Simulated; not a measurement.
Reaction (formal exchange of groups at the Si–I bond): `Cl[SiH2]I` + `[CH3][GeH3]` → `[CH3][GeH2][SiH2]Cl` + HI

Gas-phase electronic energies from the program, PBE0-D4/def2-TZVP geometries. CCSD(T)/CBS adds triple-zeta CCSD(T) − MP2 to the extrapolated MP2 energy (def2 sets, frozen cores). DFT in def2-TZVPP. B3LYP here is the variant with VWN-RPA as its local correlation; programs differ in this. def2 core potentials past Kr. For Ge, I outer-core shells are correlated without core-valence functions, which leaves a few kJ/mol of doubt a bond. Scalar relativity is left out up to krypton. Each species was taken in one conformer, which may not be the lowest.

```tsv
level	ΔE (kJ/mol)	difference from CCSD(T)/CBS
PBE0-D4	64.1	-6.0
B3LYP-D4	64.0	-6.1
ωB97M-V	68.7	-1.4
B2PLYP	69.3	-0.8
B3LYP	66.6	-3.5
MP2/def2-TZVPP	73.8	3.7
SCS-MP2/def2-TZVPP	72.0	1.9
CCSD/def2-TZVPP	63.4	-6.7
HF/CBS(def2)	80.2	10.1
CCSD/CBS(def2)	70.7	0.6
CCSD(T)/CBS	70.1	0
```

Largest T1 diagnostic among the species: 0.010.

From PBE to PBE0 (25 % exact exchange), in def2-TZVPP and without D4, ΔE moves by +4.0 kJ/mol. In def2-TZVPP, CCSD(T) changes the Hartree–Fock value by −15.9 kJ/mol (the triples alone add −0.6 kJ/mol) and MP2 changes it by −4.8 kJ/mol.

CCSD(T)/CBS has its own doubt, a few kJ/mol and more with outer-core shells, so smaller differences from it don't rank the levels.

Wall-clock times of runs on species here (2 to 11 atoms): PBE0-D4/def2-TZVPP single point (4 runs), 0.35 to 4.2 s each on 2 to 4 threads; PBE0-D4/def2-TZVP vibrational analysis (3 runs), 3.6 to 84 s each on 2 threads. The processor was Arm Neoverse V1 (where recorded). Some hosts were shared, and the program was a development build.
